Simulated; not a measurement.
Species: Po IV. Configuration: [Xe] 4f13 5d10 6s2 6p2 (not the ground configuration). Method: Dirac Kohn-Sham, PBE, spin-unpolarised, spherical densities, point nucleus; open shells fill j = l - 1/2 first; computed with a radial shooting solver on a logarithmic mesh with Libxc functionals.

Spin-orbit splittings of the eigenvalues, e(l+1/2) - e(l-1/2), with zeta = 2 splitting/(2l+1) and mean radii in bohr:

shell,occ.,splitting (eV),zeta (eV),<r> j=l-1/2,<r> j=l+1/2
2p,6,2457,1638,0.05291,0.06209
3p,6,552.0,368.0,0.1587,0.1754
3d,10,116.5,46.59,0.1521,0.1571
4p,6,138.0,92.02,0.3693,0.4037
4d,10,25.87,10.35,0.4057,0.4165
4f,13,6.141,1.755,0.4199,0.4257
5p,6,28.41,18.94,0.8455,0.9289
5d,10,3.813,1.525,1.104,1.138
6p,2,3.981,2.654,2.135,2.348

Timing: the calculation behind this needed 0.2 s of wall time on one thread (processor not recorded).
